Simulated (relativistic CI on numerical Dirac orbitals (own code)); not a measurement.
**Hs XCII: computed level list**

Computed by Dirac-Coulomb-Breit CI, separate exchange-only KLI orbitals for each configuration, a model potential for QED, unscaled Slater integrals (own radial code, finite nucleus).

Configurations in the expansion (outside the closed core [Ne]): 3s2 3p5, 3s2 3p4 3d, 3s 3p6, 3s 3p5 3d, 3s 3p4 3d2, 3p6 3d, 3s2 3p4 4s, 3s2 3p3 3d 4p, 3s2 3p4 4p, 3s 3p4 3d 4s, 3p6 4s, 3s2 3p4 4d, 3s2 3p3 3d 4s, 3s2 3p2 3d2 4s, 3s 3p3 3d2 4s, 3s2 3p2 3d 4s2, 3s2 3p2 3d 4s 4p, 3s2 3p2 3d 4s 4d. Double excitations out of closed p, d and f shells are left out; levels of such configurations are missing from the list, as are those of other unlisted configurations, and high levels can miss mixing partners.

The lowest level is 3s2 3p5 2P°_3/2, with 100 % of that term; Hund's rules for 3s2 3p5 give 2P° with J = 3/2, in agreement.

```csv
No.,Configuration,Term,J,E (eV),%,Next component (%),Lifetime (s),jj configuration (%)
1,3s2 3p5,2P°,3/2,0.00,100,,,3p3/2^3 (100)
2,3s2 3p4 3d,2D,3/2,383.21,34,33 4D,1.32e-10,3p3/2^2 3d3/2 (100)
3,3s2 3p4 3d,4D,5/2,394.41,31,29 2F,4.14e-11,3p3/2^2 3d3/2 (100)
4,3s2 3p4 3d,2F,7/2,395.54,38,30 2G,4.65e-02,3p3/2^2 3d3/2 (100)
5,3s2 3p4 3d,4P,1/2,396.02,53,24 2P,1.44e-11,3p3/2^2 3d3/2 (100)
6,3s2 3p4 3d,2D,3/2,432.08,66,18 4F,7.96e-11,3p3/2^2 3d3/2 (100)
7,3s2 3p4 3d,2F,7/2,835.42,49,41 4D,2.06e-09,3p3/2^2 3d5/2 (100)
8,3s2 3p4 3d,4F,9/2,837.58,67,33 2G,2.09e-09,3p3/2^2 3d5/2 (100)
9,3s2 3p4 3d,2P,1/2,854.95,64,21 2S,7.95e-13,3p3/2^2 3d5/2 (100)
10,3s2 3p4 3d,2D,5/2,887.19,56,22 4P,2.44e-11,3p3/2^2 3d5/2 (100)
11,3s2 3p4 3d,2P,3/2,899.28,45,33 2D,2.23e-13,3p3/2^2 3d5/2 (100)
12,3s2 3p4 3d,2D,5/2,906.43,66,19 4D,1.66e-13,3p3/2^2 3d5/2 (99)
13,3s2 3p5,2P°,1/2,2395.43,100,,3.15e-12,3p1/2 3p3/2^4 (100)
14,3s 3p6,2S,1/2,2738.45,51,20 3s2 3p4 3d 4D,3.86e-14,3s (51)
15,3s2 3p4 3d,4D,1/2,2763.38,60,19 3s 3p6 2S,8.88e-14,3p1/2 3p3/2^3 3d3/2 (80)
16,3s2 3p4 3d,4F,3/2,2774.52,37,29 4D,5.80e-12,3p1/2 3p3/2^3 3d3/2 (99)
17,3s2 3p4 3d,2G,7/2,2783.74,60,25 2F,1.36e-11,3p1/2 3p3/2^3 3d3/2 (100)
18,3s2 3p4 3d,4F,5/2,2783.78,51,37 2F,3.61e-13,3p1/2 3p3/2^3 3d3/2 (100)
19,3s2 3p4 3d,2D,5/2,2841.40,40,32 2F,9.53e-15,3p1/2 3p3/2^3 3d3/2 (100)
20,3s2 3p4 3d,2D,3/2,2848.63,34,33 2P,9.16e-15,3p1/2 3p3/2^3 3d3/2 (99)
21,3s2 3p4 3d,2P,1/2,2872.89,31,28 3s 3p6 2S,3.74e-15,3p1/2 3p3/2^3 3d3/2 (71)
22,3s 3p5 3d,4P°,1/2,3134.57,86,10 4D°,1.11e-14,3s 3p3/2^3 3d3/2 (100)
23,3s 3p5 3d,4P°,3/2,3152.78,45,41 4D°,1.11e-14,3s 3p3/2^3 3d3/2 (100)
24,3s 3p5 3d,2F°,7/2,3161.46,50,43 4F°,1.11e-14,3s 3p3/2^3 3d3/2 (100)
25,3s 3p5 3d,4D°,5/2,3161.50,40,28 4F°,1.06e-14,3s 3p3/2^3 3d3/2 (100)
26,3s 3p5 3d,2P°,1/2,3216.13,70,29 4D°,4.59e-15,3s 3p3/2^3 3d3/2 (100)
27,3s 3p5 3d,2F°,5/2,3217.09,63,17 2D°,4.63e-15,3s 3p3/2^3 3d3/2 (100)
28,3s2 3p4 3d,4D,7/2,3217.38,47,37 4F,7.71e-12,3p1/2 3p3/2^3 3d5/2 (100)
29,3s 3p5 3d,2D°,3/2,3223.90,57,15 4F°,4.58e-15,3s 3p3/2^3 3d3/2 (100)
30,3s2 3p4 3d,2P,3/2,3232.71,50,21 4P,7.82e-12,3p1/2 3p3/2^3 3d5/2 (100)
31,3s2 3p4 3d,2G,9/2,3236.06,67,33 4F,1.36e-11,3p1/2 3p3/2^3 3d5/2 (100)
32,3s2 3p4 3d,2F,5/2,3239.03,45,19 2D,8.29e-12,3p1/2 3p3/2^3 3d5/2 (100)
33,3s2 3p4 3d,2D,5/2,3248.90,48,35 4P,9.71e-12,3p1/2 3p3/2^3 3d5/2 (100)
34,3s2 3p4 3d,2F,7/2,3261.02,73,16 4F,1.23e-11,3p1/2 3p3/2^3 3d5/2 (100)
35,3s2 3p4 3d,2D,3/2,3302.91,61,21 2P,1.50e-13,3p1/2 3p3/2^3 3d5/2 (99)
36,3s2 3p4 3d,2P,1/2,3310.63,58,36 2S,1.15e-13,3p1/2 3p3/2^3 3d5/2 (98)
37,3s 3p4 3d2,6D,1/2,3509.00,42,34 4P,,3s 3p3/2^2 3d3/2^2 (100)
38,3s 3p4 3d2,6D,3/2,3521.25,29,21 4D,,3s 3p3/2^2 3d3/2^2 (99)
39,3s 3p4 3d2,4F,5/2,3526.27,20,19 6F,,3s 3p3/2^2 3d3/2^2 (99)
40,3s 3p4 3d2,4F,7/2,3527.49,21,17 4G,,3s 3p3/2^2 3d3/2^2 (100)
41,3s 3p4 3d2,2G,9/2,3539.83,23,23 4F,,3s 3p3/2^2 3d3/2^2 (99)
42,3s 3p4 3d2,4P,5/2,3569.19,31,19 2D,,3s 3p3/2^2 3d3/2^2 (99)
43,3s 3p4 3d2,4F,3/2,3582.98,57,22 2D,,3s 3p3/2^2 3d3/2^2 (99)
44,3s 3p5 3d,4F°,9/2,3588.33,100,,1.12e-14,3s 3p3/2^3 3d5/2 (100)
45,3s 3p4 3d2,4D,1/2,3601.09,46,31 2P,,3s 3p3/2^2 3d3/2^2 (99)
```

Energies count from the lowest computed level; ° marks odd parity; lifetimes are radiative, by E1, M1, E2, M2, E3 decay to levels of this space only; some are left blank where a channel outside the calculation adds to the decay or the decay crosses a small, uncertain gap. Filled j subshells are mostly left out of the jj labels.

The mean weight of the leading LS term, summed over parents, in these 45 levels is 53 %, and that of the leading jj configuration (from the same eigenvectors) 97 %, so jj coupling describes them better and the LS labels are nominal.

At this charge energies of transitions that change n are usually good to better than 1 %, and those within a shell (Δn = 0) to a few per cent.

LS names give the leading component of a level, which can be under half, so a name can repeat, a term be missing and a line seem to break the LS rules.

Run time: the run behind this took 0.91 s of wall time on one thread of Intel Xeon 6975P-C (Granite Rapids). The host was shared, so the time is rough.
